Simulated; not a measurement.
Relaxation path of CH3Si (intended: SMILES C[Si]) (positions of C1 and Si2 exchanged). Calculation: PBE-D3(BJ)/def2-TZVP, unrestricted.

SMILES: C[Si]
```xyz
5

C      1.7931     0.0027     0.0390
Si    -0.1471    -0.0059    -0.0001
H     -0.5320    -0.6038    -0.8276
H     -0.5267     1.0084    -0.1300
H     -0.5873    -0.4014     0.9187
```
Charge 0, spin multiplicity 2.

Energy above the end point at the optimiser's evaluations (trial steps that it rejected included):

(evaluation, kcal/mol): (1, 190.66); (2, 43.59); (3, 5.10); (4, 0.85); (5, 0.07); (6, 0.05); (7, 0.01); (8, 0.00); (9, 0.00)

Distances along the way (Å):

```
evaluation  C1–H3  C1–H4  C1–H5  Si2–H3
----------  -----  -----  -----  ------
1            2.55   2.53   2.57    1.09
2            2.67   2.63   2.69    1.27
4            2.80   2.64   2.83    1.47
5            2.85   2.63   2.86    1.50
7            2.87   2.57   2.85    1.50
9            2.87   2.54   2.87    1.50
```

Outcome: it keeps the bonding that the shown geometry already has, which is not the intended one; minimum (Cs). <S²> is 1.14 against 0.75 for a pure state, so the energy is that of a mixture of spin states. Another start of this set ends 88.1 kcal/mol lower at this level (the intended structure, SMILES C[Si]; Cs).
